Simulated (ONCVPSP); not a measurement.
## Pseudopotential generation for silicon (Si): ONCV, LDA (Perdew-Zunger), scalar-relativistic.

silicon, optimised norm-conserving Vanderbilt (ONCV), made with ONCVPSP 4.0.1 (LDA (Perdew-Zunger), scalar-relativistic). Core [Ne], reference 3s2 3p2. Waves: 3s: rc 1.90 bohr, ncon 3, nbas 6, qcut 3.2 1/bohr, 2 projectors, debl 3.3 Ha; 3p: rc 2.40 bohr, ncon 4, nbas 8, qcut 3.6 1/bohr, 2 projectors, debl 2.9 Ha. Local part: polynomial inside 1.70 bohr (lpopt 4, dvloc0 2 Ha). Core correction: Teter function, fcfact 2.25, rcfact 1.7.

All-electron outer shells of the reference configuration (LDA (Perdew-Zunger), scalar-relativistic, ld1.x):

```tsv
shell	level (eV)	outermost node (bohr)	outermost maximum (bohr)
2s	-138.73	0.15	0.45
2p	-95.60	–	0.39
3s	-10.88	0.72	1.77
3p	-4.17	0.72	2.14
```

(1) Estimate the cutoffs (Ha) at which the residual kinetic energy of the hardest occupied pseudo-wave falls to 1 and 0.1 mHa per electron.

(2) What does a ghost test show?

(3) Which valence shell sets the plane-wave cutoff?

(4) Tests: 3s2 3p1; 3s2 3p0; 3s1 3p0; 3s1 3p3. Which has the largest error in its energy relative to the reference configuration, and how large is it?

Answers

(1) 11 Ha and 26 Ha. The cutoffs count occupied waves only; projector 2 of the s channel, the hardest unoccupied one, needs 32 Ha at the loose tolerance.

(2) No bound ghost flagged; no localised positive-energy state flagged.

(3) 3s: 11 Ha for 1 mHa per electron, against 3 Ha for 3p.

(4) 3s1 3p0, with -101 meV (all-electron minus pseudo) on +58.09 eV.

Time and hardware: the ONCVPSP run behind this took 2.1 s of wall time on one thread (processor not recorded).
